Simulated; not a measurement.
Cartesian coordinates (Å):
```xyz
9

N      1.4610     0.6764    -0.9510
Si     0.5343     1.6849     0.0915
C     -0.9574     0.6023     0.3896
Si    -0.9302    -1.0810     0.6977
H      1.1598    -0.1894    -1.3765
H      2.3861     0.9442    -1.2494
H     -1.8809     1.1177     0.6464
H      0.2896    -1.8890     0.5177
H     -2.0622    -1.8660     1.2340
```
Charge +1, spin multiplicity 2.

These are frozen-core CCSD(T)/cc-pVTZ // B3LYP-D3(BJ)/def2-TZVP values and carry that method's errors. The geometry is that of the parent before the electron was removed.

HF energy: -672.84664 Ha
MP2 correlation energy: -0.56706 Ha

Task: Estimate the CCSD correlation energy, the (T) correction, the total energy and the T1 diagnostic.

Result: 
| Property | Result |
|---|---|
| CCSD correlation energy | -0.60457 Ha |
| (T) correction | -0.02902 Ha |
| CCSD(T) total energy | -673.48023 Ha |
| T1 diagnostic | 0.021 |
